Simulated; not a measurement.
Input: A basis named .json is the Basis Set Exchange file of that set.

Input:
```yaml
crystal:
  periodic: [false, false, false]
  atoms:
    - {symbol: F, position_ang: [-0.89057474, -1.27322124, -0.24797062]}
    - {symbol: As, position_ang: [0.08678798, 0.12407751, 0.02416515]}
    - {symbol: F, position_ang: [1.73539527, -0.60398716, 0.07682291]}
    - {symbol: F, position_ang: [-1.16304310, 1.42225755, 0.08254218]}
basis:
  gaussian:
    orbitals: cc-pVTZ
    fitting: {mean_field: def2-universal-jkfit, correlation: cc-pVTZ-RIFIT.json}
magnetization: {spin_polarized: true, initial_magnetization: 2}
correlation: {method: mp2, electrons: outside_noble_gas}
```

Problem. What final total energy does it print?

Solution. -2533.50076 Eh (RI-MP2/cc-pVTZ, unrestricted reference, 17 core orbitals frozen). This is triplet AsF3 at a C2v geometry, not the pyramidal singlet ground state. The basis has 133 functions.
